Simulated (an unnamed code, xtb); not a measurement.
# Two isomers of CH3F2OSi

Structure X is `[CH2][Si](O)(F)F`, a doublet and structure Y is `CO[Si](F)F`, a doublet. Both are isolated molecules in the gas phase, relaxed with B3LYP-D3(BJ)/def2-SVP; the shapes shown needn't be the lowest conformers.

X (Å):

```csv
atom,x (Å),y (Å),z (Å)
C,-1.9449,-2.1241,-0.2626
F,0.8679,-1.9662,-0.7016
F,-0.5064,0.0425,-1.4336
O,-0.7482,-2.2336,-2.8162
Si,-0.5724,-1.5717,-1.3269
H,-2.7309,-2.7878,-0.6359
H,-2.0373,-1.8165,0.7838
H,-0.0940,-2.0306,-3.4953
```

Y (Å):

```yaml
atoms:
  - { symbol: C, position_ang: [-1.6688, -0.9721, -1.6044] }
  - { symbol: F, position_ang: [0.8618, -2.9533, -1.4013] }
  - { symbol: F, position_ang: [1.6655, -1.3619, 0.5137] }
  - { symbol: O, position_ang: [-0.6255, -0.8759, -0.6503] }
  - { symbol: Si, position_ang: [0.3630, -2.0816, -0.1213] }
  - { symbol: H, position_ang: [-2.5937, -1.3597, -1.1444] }
  - { symbol: H, position_ang: [-1.3900, -1.6243, -2.4490] }
  - { symbol: H, position_ang: [-1.8712, 0.0380, -1.9902] }
```

Question: Which of the two would you expect CCSD(T)/def2-SVP + ΔMP2/def2-TZVPP electronic energies to favour?

Answer: Structure X; the calculation gives E(Y) − E(X) = +21.5 kcal/mol.

How the difference moves with the method:

| level | geometry | E(Y) − E(X) (kcal/mol) | departure from the last row (kcal/mol) | job, with rough time for the two |
| --- | --- | --- | --- | --- |
| B3LYP-D3(BJ)/def2-SVP | B3LYP-D3(BJ)/def2-SVP | +16.7 | −4.8 | optimisation, 2.7 min |
| HF/def2-SVP | B3LYP-D3(BJ)/def2-SVP | +25.6 | +4.1 | part of the CCSD(T) run |
| MP2/def2-SVP | B3LYP-D3(BJ)/def2-SVP | +18.5 | −3.0 | part of the CCSD(T) run |
| CCSD(T)/def2-SVP | B3LYP-D3(BJ)/def2-SVP | +18.9 | −2.6 | single point |
| CCSD(T)/def2-SVP + ΔMP2/def2-TZVPP | B3LYP-D3(BJ)/def2-SVP | +21.5 |  | single point, 53 s |

As drawn, Y has 1 C–O, 1 C–H in place of 1 C–Si, 1 O–H.

None of the levels shown reverses the order. The largest departure from CCSD(T)/def2-SVP + ΔMP2/def2-TZVPP is that of B3LYP-D3(BJ)/def2-SVP, 4.8 kcal/mol. Levels run at GFN2-xTB geometries aren't shown. The last row adds to CCSD(T) the change of the MP2 difference between the two basis sets, here +2.6 kcal/mol.

With harmonic frequencies from B3LYP-D3(BJ)/def2-SVP (ideal gas, rigid rotor, one conformer each, 400 K, 1 atm): on the last row, ΔE + ΔZPE = +24.3 kcal/mol. A mode under 50 cm⁻¹ makes harmonic enthalpies and free energies unreliable, so none is given.

Open shells are spin-unrestricted. The correlated steps freeze 9 core orbitals. Programs: unnamed code; the last row on 2 threads of Arm Neoverse V2 on a shared host.
